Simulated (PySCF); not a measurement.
Mean polarisability (bohr³) of eight silicon and germanium compounds: PBE beside B3LYP, computed with PySCF for isolated molecules in the bases named; differences from unrounded values. The eight are the first of their class met in an unordered collection, after screening for sound electronic states; none was chosen by its value. Each molecule has one DFT geometry for both levels.

```
molecule                                                            basis  B3LYP   PBE  difference
--------------------------------------------------------------  ---------  -----  ----  ----------
Se(Et)(GeH3) (C2H8GeSe), SMILES CC[Se][GeH3]                    def2-TZVP   84.6   ___         ___
C3H7FOSi, SMILES C(=C/F)(/C)[SiH2]O                             def2-TZVP   65.4  67.6         2.2
CH5NO2Si2, SMILES N#CO[Si@H](O)[SiH3]                           def2-TZVP   74.4  77.4         3.0
C2H6F2Si, SMILES C[Si@H](F)CF                                   def2-TZVP   49.5   ___         ___
C4H7ClSi, SMILES C=C=C(C)[SiH2]Cl                               def2-TZVP   89.7   ___         ___
[(E)-2-silylethenyl]silane (C₂H₈Si₂), SMILES [SiH3]/C=C/[SiH3]  def2-TZVP   81.9  84.9         3.1
C2H5F2NSi, SMILES C(/[SiH](F)F)=N\C                             def2-TZVP   56.0  58.4         2.4
CH7ClN2Si, SMILES NC[Si@@H](N)Cl                                def2-TZVP   66.1  68.8         2.7
```

Q: Some entries are withheld; supply them. (An estimate is asked for; the answer gives what the named calculation found.)

A: 
- Se(Et)(GeH3) (C2H8GeSe), SMILES CC[Se][GeH3], PBE: 86.5
- Se(Et)(GeH3) (C2H8GeSe), SMILES CC[Se][GeH3], difference: 2.0
- C4H7ClSi, SMILES C=C=C(C)[SiH2]Cl, PBE: 92.0
- C4H7ClSi, SMILES C=C=C(C)[SiH2]Cl, difference: 2.3
- C2H6F2Si, SMILES C[Si@H](F)CF, PBE: 51.3
- C2H6F2Si, SMILES C[Si@H](F)CF, difference: 1.9

PBE lies below B3LYP in 0 and above it in 8 of the eight; the mean signed difference is 2.5 and the largest 3.1 bohr³.
